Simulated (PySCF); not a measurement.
**Electric field gradients and quadrupole coupling constants**

C2H10SSi2.
Cartesian coordinates in Å at the GFN2-xTB level; atoms count from 1:
```xyz
15
C2H10SSi2 angstrom
Si     1.9267   -0.4368    0.1743
C      0.0309   -0.2420    0.2701
Si    -0.5435    1.5263    0.7239
C     -0.5925   -0.6982   -1.0322
S     -2.4141   -0.5144   -1.0662
H      2.5007   -0.1252    1.4811
H      2.4593    0.4560   -0.8550
H      2.2474   -1.8235   -0.1801
H     -0.3213   -0.9116    1.0640
H      0.3476    2.0346    1.7678
H     -1.9121    1.5083    1.2385
H     -0.4580    2.3621   -0.4720
H     -0.3736   -1.7443   -1.2551
H     -0.2521   -0.0879   -1.8687
H     -2.6499   -1.2953   -0.0124
```

Field gradients from the PBE0/pcSseg-1 density (PySCF, non-relativistic), principal values in atomic units, ordered |Vxx| ≤ |Vyy| ≤ |Vzz|:

```json
{"atom": "S5", "Vxx": "0.5078", "Vyy": "2.3241", "Vzz": "-2.8319"}
```

Problem. Find the asymmetry η = (Vxx − Vyy)/Vzz and the couplings χ = eQV/h (234.96 MHz × Q in barn × V in au), with Q(33S) = −0.0678 b.

Solution. 
| atom | environment | nucleus | η | χzz (MHz) | χxx (MHz) | χyy (MHz) |
| --- | --- | --- | --- | --- | --- | --- |
| S5 | thiol sulfur | 33S | 0.64 | 45.11 | -8.09 | -37.03 |

Problem. What is Vzz at S5 in SI units (1 au = 9.71736 × 10²¹ V/m²)?

Solution. -2.8319 au = -27.519 × 10²¹ V/m².

Were the hydrogens deuterons (Q(2H) = 0.00286 b), χzz would run from 108 kHz (H8) to 205 kHz (H9).

One conformer (not necessarily the lowest) at the GFN2-xTB geometry, without solvent, vibrations or thermal averaging. GFN2-xTB bond lengths can be off by several hundredths of an ångström, more for odd bonds, and the gradients follow them. With so small a basis the couplings can be 20 % off.

Cost: the PBE0/pcSseg-1 NMR shielding run behind this (15 atoms in its input) needed 47 s of wall time on one thread of Arm Neoverse N1, with a peak memory of 0.73 GiB. The host was shared with other jobs.
